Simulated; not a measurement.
Species: Fe X. Configuration: [Ne] 3s2 3p3 4s2 (not the ground configuration).

Calculated with a radial shooting solver on a logarithmic mesh with Libxc functionals: scalar-relativistic Kohn-Sham, exchange-only r2SCAN, spin-unpolarised, spherical densities, finite nucleus; meta-GGA in the generalised Kohn-Sham scheme; Fermi nuclear charge, rms radius 3.7377 fm.

Energy parts (eV):
| part | energy |
|---|---|
| total | -33547.839 |
| kinetic | 33991.922 |
| electron-nucleus | -76094.000 |
| Hartree | 9827.210 |
| exchange | -1272.971 |

Orbitals (lengths in bohr, moments of r in powers of bohr):
orbital,occ.,eigenvalue (eV),<r>,<r^4>
1s,2,-7284.704,0.05846,0.00005450
2s,2,-1085.565,0.2648,0.01188
2p,6,-962.2675,0.2338,0.009053
3s,2,-308.4626,0.7183,0.5182
3p,3,-270.7578,0.7231,0.5696
3d,0,-214.3539,0.6934,0.5618
4s,2,-130.9226,1.530,9.426
4p,0,-117.6336,1.582,11.04
4f,0,-82.2442,1.561,11.37
5s,0,-64.6684,2.549,74.39

The highest occupied level is 4s at -130.92 eV. The configuration is held as typed, so some empty levels lie below it. The density falls to 0.001 e/bohr^3 at r = 2.74 bohr. Summed over all electrons, <r^2> = 8.789 bohr^2, which gives a Langevin (diamagnetic) susceptibility term of -6.96 x 10^-6 cm^3/mol.

Run on one thread of a shared host, so times are rough (Arm Neoverse V2): 0.06 s of CPU time, 0.06 s wall, 12 iterations on 2189 mesh points.
